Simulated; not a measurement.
Reaction (redistribution): `[OH][Al]([OH])[F]` + `[SiH3]C1B[SiH2]1` → `[OH][Al]([OH])[CH]1B[SiH2]1` + `F[SiH3]`

Gas-phase electronic energies from the program, PBE0-D4/def2-TZVP geometries. CCSD(T)/CBS is the MP2 limit (def2-TZVPP, def2-QZVPP) plus CCSD(T) − MP2 in def2-TZVPP, frozen cores. This one scheme is used for every species. Functionals use def2-TZVPP. Each species was taken in one conformer, which may not be the lowest.

```
           level  ΔE (kJ/mol)
        BHLYP-D4         14.1
CCSD(T)/def2-SVP         18.1
```

Task: What does CCSD(T)/CBS give? (Best estimate.)

Result: Computed: +10.3 kJ/mol. The listed levels differ from it by 3.8, 7.8 kJ/mol.

Largest T1 diagnostic among the species: 0.014.

In def2-TZVPP, CCSD(T) changes the Hartree–Fock value by −10.6 kJ/mol (the triples alone add −3.5 kJ/mol) and MP2 changes it by −10.5 kJ/mol. At CCSD(T), def2-SVP lies +7.9 kJ/mol from the extrapolated value and def2-TZVPP +0.6 kJ/mol.

CCSD(T)/CBS has its own doubt, a few kJ/mol and more with outer-core shells, so smaller differences from it don't rank the levels.

Wall times of runs on species here (5 to 12 atoms): PBE0-D4/def2-TZVPP single point (4 runs), 0.55 to 6 s each; CCSD(T)/def2-TZVPP single point (4 runs), 1.4 s to 11 min each. They ran on 2 to 4 threads of Arm Neoverse V1 (where recorded). Some hosts were shared, and the program was a development build.
